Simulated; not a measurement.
Geometry optimisation, RKS B3LYP-D4/def2-SVP.

Input file:

```yaml
crystal:
  periodic: [false, false, false]
  atoms:
    - { symbol: C, position_ang: [2.03625, -2.31385, 2.07516] }
    - { symbol: C, position_ang: [1.61907, -1.38215, 1.35209] }
    - { symbol: Al, position_ang: [1.05792, 0.0518, 0.26222] }
    - { symbol: Si, position_ang: [-1.16007, 0.57799, -0.68483] }
    - { symbol: H, position_ang: [1.98788, 1.28638, -0.3145] }
    - { symbol: H, position_ang: [-1.4232, 0.88566, -2.12526] }
    - { symbol: H, position_ang: [-2.40403, -0.20217, -0.38919] }
    - { symbol: H, position_ang: [-1.56231, 1.89085, -0.08908] }
total_charge: -1
basis:
  gaussian: { orbitals: def2-SVP }
hamiltonian:
  xc: b3lyp
  dispersion: d4
relax:
  f_tol: 0.015
  max_steps: 40
```

Run as:

```bash
$ dft run input.yaml --threads 1 --pin off --max-ram 2048MiB --backend cpu --events-out ev --progress --plain --runs-dir out
```

Problem. Where does it end, and by what steps?

Solution. The forces met the threshold. Limits of this set-up: an anion without diffuse functions, the dipole of an ion depends on the origin. After 7 steps the energy has fallen by 0.163 eV; H7 moved furthest, 0.25 Å.

| step | energy less start (eV) | largest force component (eV/Å) | accepted |
| --- | --- | --- | --- |
| 0 | 0.0000 | 1.924 | yes |
| 1 | -0.1114 | 0.534 | yes |
| 2 | -0.1493 | 0.169 | yes |
| 3 | -0.1557 | 0.138 | yes |
| 4 | -0.1614 | 0.053 | yes |
| 5 | -0.1625 | 0.062 | yes |
| 6 | -0.1629 | 0.025 | yes |
| 7 | -0.1630 | 0.005 | yes |

```xyz
8
Properties=species:S:1:pos:R:3
C 1.827 -2.303 1.996
C 1.545 -1.308 1.264
Al 1.113 0.129 0.205
Si -1.188 0.637 -0.597
H 2.132 1.251 -0.344
H -1.286 0.809 -2.096
H -2.258 -0.368 -0.268
H -1.733 1.946 -0.072
```

Whether the end is a true minimum wasn't checked by a vibrational analysis.

Run time: 27 s on 1 thread of Arm Neoverse V2, with other jobs on the host, peak memory 0.16 GiB.
